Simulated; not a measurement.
Gas-phase electronic energies from the program, PBE0-D4/def2-TZVP geometries. CCSD(T)/CBS is the MP2 limit (def2-TZVPP, def2-QZVPP) plus CCSD(T) − MP2 in def2-TZVPP, frozen cores. This one scheme is used for every species. DFT in def2-TZVPP. One conformer a species, not always the lowest.

Consider the ligand exchange at the Si–Cl bond: `B[SiH](C)Cl` + H₂S → `B[SiH](C)S` + HCl.

`B[SiH](C)Cl`:

Cartesian coordinates in Å:
```
B -1.356 1.142 -0.562
Si 0.443 0.301 -0.328
C 0.638 -1.001 0.987
Cl 0.460 -0.611 -2.207
H -1.478 2.210 -1.084
H -2.346 0.524 -0.300
H 1.602 1.232 -0.295
H -0.173 -1.729 0.934
H 1.589 -1.528 0.875
H 0.621 -0.539 1.979
```

H₂S:

Cartesian coordinates in Å:
```
S 0.353 -0.362 -0.358
H 0.031 0.940 -0.384
H -0.383 -0.578 0.742
```

`B[SiH](C)S`:

Z-matrix (Å, degrees):
```
Si
C 1 1.874
S 1 2.149 2 111.2
B 1 2.008 2 114.1 3 121.8
H 1 1.497 2 108.3 3 -120.6
H 2 1.093 1 110.1 3 179.6
H 2 1.092 1 110.9 3 -60.2
H 2 1.092 1 110.8 3 60.0
H 3 1.344 1 95.7 2 -53.9
H 4 1.195 1 122.8 2 -139.9
H 4 1.197 1 119.8 2 42.2
```

HCl:

Cartesian coordinates in Å:
```
Cl -0.338 0.493 -0.226
H 0.338 -0.493 0.226
```

```tsv
species	CAM-B3LYP-D4 energy (Eh)
`B[SiH](C)Cl`	-816.30783
H₂S	-399.41479
`B[SiH](C)S`	-754.87377
HCl	-460.83237
```

Q: Work out ΔE.

A: ΔE = (-754.87377) + (-460.83237) − (-816.30783) − (-399.41479) = 0.01648 Eh = +0.45 eV. CCSD(T)/CBS gives +0.41 eV.

Largest T1 diagnostic among the species: 0.011.

In def2-TZVPP, CCSD(T) changes the Hartree–Fock value by −0.10 eV (the triples alone add −0.01 eV) and MP2 changes it by −0.10 eV. Leaving LDA and LC-ωPBE aside and taking each functional with its dispersion term where it has one, the values, not all of them listed here, spread over 0.08 eV, from revPBE-D4 to BHLYP-D4.

Wall-clock times of runs on species here (2 to 11 atoms): revPBE-D4/def2-TZVPP single point (4 runs), 0.15 to 5.5 s each; B3LYP-D4/def2-TZVPP single point (4 runs), 0.25 to 13 s each; BHLYP-D4/def2-TZVPP single point (4 runs), 0.25 to 75 s each; PBE0-D4/def2-TZVP vibrational analysis (4 runs), 1.5 s to 5.8 min each. They ran on 2 threads of Arm Neoverse N1 or Arm Neoverse V2 (where recorded). Some hosts were shared, so the times are rough. The program was a development build.
